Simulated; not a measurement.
Reactions of C4H10O, SMILES `CCC(C)O`.

Gas-phase electronic energies from the program, PBE0-D4/def2-TZVP geometries. CCSD(T)/CBS adds triple-zeta CCSD(T) − MP2 to the extrapolated MP2 energy (def2 sets, frozen cores). This one scheme is used for every species. Functionals use def2-TZVPP. For Br outer-core shells are correlated without core-valence functions, which leaves a few kJ/mol of doubt a bond. Scalar relativity is left out up to krypton. One conformer a species, not always the lowest.

```json
{"reaction": "`CCC(C)O` + `CB(N)[SiH3]` → `CNB(C)[SiH3]` + `CCCO`", "CCSD(T)/CBS(def2) (kJ/mol)": "50"}
{"reaction": "`CCC(C)O` + HBr → `CCC(C)Br` + H₂O", "CCSD(T)/CBS(def2) (kJ/mol)": "?"}
{"reaction": "`CCC(C)O` + `OBCl` → `CCOBCl` + `CCO`", "CCSD(T)/CBS(def2) (kJ/mol)": "58"}
{"reaction": "`CCC(C)O` + `C=C(O)Cl` → `C=C(Cl)OCC` + `CCO`", "CCSD(T)/CBS(def2) (kJ/mol)": "46"}
{"reaction": "`CCC(C)O` + `N[SiH3]` → `CC(O)N[SiH3]` + `CC`", "CCSD(T)/CBS(def2) (kJ/mol)": "10"}
{"reaction": "`CCC(C)O` + HCl → `CC(O)Cl` + `CC`", "CCSD(T)/CBS(def2) (kJ/mol)": "?"}
{"reaction": "`CCC(C)O` + `BN[SiH2][SiH3]` → `BN(C)[SiH2][SiH3]` + `CCCO`", "CCSD(T)/CBS(def2) (kJ/mol)": "45"}
```

(1) Fill in the missing values. (An estimate is asked.)

Largest T1 diagnostic: 0.013, for `BN[SiH2][SiH3]`.

## Answers

(1) The calculation gave: `CCC(C)O` + HBr → `CCC(C)Br` + H₂O: -39.0 kJ/mol; `CCC(C)O` + HCl → `CC(O)Cl` + `CC`: +11.8 kJ/mol.

Wall times of runs on species here: PBE0-D4/def2-TZVP vibrational analysis (17 runs), 0.8 s to 4.5 min each. They ran on 2 to 4 threads of various AMD EPYC, Arm Neoverse and Intel Xeon processors (where recorded), plus one NVIDIA H100 GPU for one of the runs. Some shared hosts and GPUs; development build.
